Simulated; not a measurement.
Initial-state core-level shifts of the radon ion Rn2+ when its valence configuration changes from [Hg] 6p4. All-electron calculation, Dirac Kohn-Sham, PBE, spin-unpolarised, spherical densities, finite nucleus; open shells fill j = l - 1/2 first; Fermi nuclear charge, rms radius 5.6915 fm. Program: a radial shooting solver on a logarithmic mesh with Libxc functionals. Shifts are changes of the shell-averaged eigenvalues in eV (positive: less bound); the change of the density at the nucleus, which sets a Mossbauer isomer shift, is in e/bohr^3, on a base of 3.76e+06.

valence                          2s       4s       4p       5s  density at nucleus
[Xe] 4f14 5d10 6s1.5 6p4.5   -1.025   -1.027   -1.026   -1.003              -281.3
[Xe] 4f14 5d9 6s2 6p5        -7.785   -7.414   -7.393   -6.651              +137.5
[Xe] 4f14 5d10 6s1 6p5       -2.037   -2.042   -2.038   -1.992              -568.7
[Xe] 4f14 5d9 6s1 6p6        -9.771   -9.401   -9.376   -8.577              -470.1
[Xe] 4f13.5 5d10 6s2 6p4.5  -12.896  -12.143  -11.710   -6.016              +237.4
[Xe] 4f13 5d9 6s2 6p6       -34.008  -31.973  -31.070  -18.742              +622.6
[Xe] 4f12 5d10 6s2 6p6      -52.797  -49.268  -47.477  -24.174              +975.0
[Xe] 4f13.5 5d9 6s1.5 6p6   -21.784  -20.624  -20.165  -13.644               +64.4
[Xe] 4f13 5d10 6s1 6p6      -27.989  -26.401  -25.521  -13.989              -140.1

Timing: 10 timed runs behind this took 0.15 to 0.17 s of wall time each (median 0.16 s), on one thread (processor not recorded).
